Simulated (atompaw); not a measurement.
**Plane-wave convergence, PAW (atompaw) potential for uranium**

* Element: uranium (U)
* Generator: atompaw 4.2.0.5
* Type: PAW
* Functional: LDA (PW92)
* Relativity: scalar-relativistic
* Frozen core: [Xe] 4f14
* Valence charge: 24
* Reference configuration: 5d10 5f3 6s2 6p6 6d1 7s1.75 7p0 (charge +0.25)
* Partial waves: 6s (bound): rc 2.65 bohr; 7s (bound): rc 2.75 bohr; 6p (bound): rc 2.20 bohr; 7p (bound, empty): rc 2.75 bohr; 5d (bound): rc 1.20 bohr; 6d (bound): rc 1.45 bohr; 5f (bound): rc 1.30 bohr; 5f channel at 0.05 Ry: rc 1.30 bohr
* Local potential: troulliermartins scheme with l = 4 at -0.5 Ry, radius 2.50 bohr
* Core correction: smooth core density matched at 2.10 bohr
* Augmentation charge: gaussian compensation charge, radius 2.75 bohr; PAW radius 2.75 bohr; waves and projectors: custom rrkj gramschmidtortho

The pseudo-atom Hamiltonian at the reference potential is diagonalised in spherical Bessel functions j_l(qr) that vanish at 20 bohr, with q² up to the cutoff. All-electron valence levels (Ry): 6s -3.6400, 7s -0.4137, 6p -1.8231, 7p -0.1631, 5d -7.3816, 6d -0.2787, 5f -0.3612.

Task: How do the lowest levels (Ry) of each channel move with the cutoff, and are there ghosts?

Result:

```json
{"cutoff (Ry)": "8", "s #1": "-3.6393", "s #2": "-0.3998", "s #3": "-0.0434", "p #1": "-1.7933", "p #2": "-0.1463", "d #1": "-2.3752", "d #2": "-0.0459", "f #1": "0.0566", "Σ f·Δε (mRy)": "51755.7"}
{"cutoff (Ry)": "15", "s #1": "-3.6399", "s #2": "-0.4135", "s #3": "-0.0461", "p #1": "-1.8223", "p #2": "-0.1624", "d #1": "-5.1309", "d #2": "-0.0998", "f #1": "0.0562", "Σ f·Δε (mRy)": "23944.3"}
{"cutoff (Ry)": "21", "s #1": "-3.6400", "s #2": "-0.5460", "s #3": "-0.4135", "p #1": "-1.8229", "p #2": "-0.1630", "d #1": "-6.5071", "d #2": "-0.1488", "f #1": "0.0559", "Σ f·Δε (mRy)": "10128.3"}
{"cutoff (Ry)": "30", "s #1": "-3.6400", "s #2": "-0.8447", "s #3": "-0.4137", "p #1": "-1.8230", "p #2": "-0.1631", "d #1": "-7.0711", "d #2": "-0.1839", "f #1": "0.0529", "Σ f·Δε (mRy)": "4442.8"}
{"cutoff (Ry)": "45", "s #1": "-3.6400", "s #2": "-0.8514", "s #3": "-0.4137", "p #1": "-1.8231", "p #2": "-0.1631", "d #1": "-7.3007", "d #2": "-0.2094", "f #1": "-0.1857", "Σ f·Δε (mRy)": "1405.1"}
{"cutoff (Ry)": "60", "s #1": "-3.6400", "s #2": "-0.8518", "s #3": "-0.4137", "p #1": "-1.8231", "p #2": "-0.1631", "d #1": "-7.3585", "d #2": "-0.2367", "f #1": "-0.3265", "Σ f·Δε (mRy)": "377.8"}
{"cutoff (Ry)": "80", "s #1": "-3.6400", "s #2": "-0.8520", "s #3": "-0.4137", "p #1": "-1.8231", "p #2": "-0.1631", "d #1": "-7.3790", "d #2": "-0.2747", "f #1": "-0.3598", "Σ f·Δε (mRy)": "35.3"}
{"cutoff (Ry)": "100", "s #1": "-3.6400", "s #2": "-0.8521", "s #3": "-0.4137", "p #1": "-1.8231", "p #2": "-0.1631", "d #1": "-7.3797", "d #2": "-0.2768", "f #1": "-0.3602", "Σ f·Δε (mRy)": "24.5"}
{"cutoff (Ry)": "140", "s #1": "-3.6400", "s #2": "-0.8521", "s #3": "-0.4137", "p #1": "-1.8231", "p #2": "-0.1631", "d #1": "-7.3814", "d #2": "-0.2784", "f #1": "-0.3611", "Σ f·Δε (mRy)": "3.2"}
{"cutoff (Ry)": "200", "s #1": "-3.6400", "s #2": "-0.8521", "s #3": "-0.4137", "p #1": "-1.8231", "p #2": "-0.1631", "d #1": "-7.3816", "d #2": "-0.2786", "f #1": "-0.3612", "Σ f·Δε (mRy)": "0.8"}
{"cutoff (Ry)": "260", "s #1": "-3.6400", "s #2": "-0.8521", "s #3": "-0.4137", "p #1": "-1.8231", "p #2": "-0.1631", "d #1": "-7.3816", "d #2": "-0.2787", "f #1": "-0.3612", "Σ f·Δε (mRy)": "0.4"}
{"cutoff (Ry)": "400", "s #1": "-3.6400", "s #2": "-0.8521", "s #3": "-0.4137", "p #1": "-1.8231", "p #2": "-0.1631", "d #1": "-7.3816", "d #2": "-0.2787", "f #1": "-0.3612", "Σ f·Δε (mRy)": "0.0"}
```

Result: ghost state, extra bound levels that the all-electron valence spectrum of the same l lacks: s at -11.6 eV (a true bound ghost makes a file unfit for plane-wave use); 10 mRy is reached at 120 Ry and 1 mRy at 200 Ry.

The atompaw run behind this took 11 s of wall time on one thread (processor not recorded).
